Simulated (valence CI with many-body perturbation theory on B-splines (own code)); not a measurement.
The numbers below are computed, except where a source is named.
## Sensitivity of CI+MBPT for Mt77+

Level of theory: valence CI with perturbative core correlation (CI+MBPT): four valence electrons over a frozen Dirac-Fock core [Ar] 3d10, a basis of 6 s, 6 p, 5 d, 3 f, 1 g functions for each j, with the one-electron correlation potential Σ1, the two-electron term Σ2, the three-electron term Σ3, Breit, model QED; selected CI, second order for the rest, scaled by the run's own slope (own B-spline code, finite nucleus).

The last digits are not significant, and no measured levels were compared; by estimate large intervals hold to a few tenths of a per cent, small ones and those within an open d or f shell to about a per cent.

The reference run has the lowest level (4s^2 4p1/2^2) J=0 and an ionisation energy of 7037.59 eV. Its largest variational space holds 10000 state functions.

Levels are named by their leading jj configuration (3d3/2^4 stands for four electrons in 3d with j = 3/2), which in mixed levels can hold well under half, so a name can repeat and another be missing.

Changed runs:
A. correlating orbitals by l 3 3 3 2 1 → 2 4 4 1 3; QED terms on → off
B. Breit term on → off
C. size limit of the variational space 10000 → 1500; second order for the rest on → off; scale of Σ1 1 → 0; scale of Σ2 1 → 0; three-electron term on → off
D. scale of Σ2 1 → -1 (bad on purpose)

Excitation energies of the reference run in cm⁻¹, and shifts in cm⁻¹:

| Level | Reference | A | B | C | D |
| --- | --- | --- | --- | --- | --- |
| (4s^2 4p1/2 4p3/2) J=1 | 6491790 | -500 | +71454 | -11258 | -9485 |
| (4s^2 4p1/2 4p3/2) J=2 | 6546270 | -417 | +73068 | -9893 | -8357 |
| (4s 4p1/2^2 4p3/2) J=2 | 8118750 | +43544 | +27413 | -8104 | -8522 |
| (4s 4p1/2^2 4p3/2) J=1 | 8309610 | +42163 | +28338 | -2524 | +2566 |
| (4s^2 4p1/2 4d3/2) J=2 | 8773210 | +14169 | +75481 | -4785 | -5542 |
| (4s^2 4p1/2 4d3/2) J=1 | 9049110 | +15982 | +72113 | +6713 | +17582 |
| (4s^2 4p1/2 4d5/2) J=2 | 10117200 | +11881 | +91823 | -409 | +7249 |
| (4s^2 4p1/2 4d5/2) J=3 | 10136700 | +11731 | +94658 | -1741 | +4777 |
| (4s 4p1/2^2 4d3/2) J=1 | 10418100 | +58454 | +27002 | -2213 | -3014 |
| (4s 4p1/2^2 4d3/2) J=2 | 10477700 | +58410 | +28833 | -867 | -2153 |
| (4s 4p1/2^2 4d5/2) J=3 | 11726000 | +55511 | +48924 | +247 | +5695 |
| (4s 4p1/2^2 4d5/2) J=2 | 11839000 | +55947 | +46535 | +2862 | +9232 |
| Ionisation energy (eV) | 7037.59 | +1.40 | +15.50 | -3.37 | -1.91 |

Timing: 4 timed runs behind this took 18 to 23 s of wall time each, on one thread of Arm Neoverse V2. The hosts were shared with other jobs.
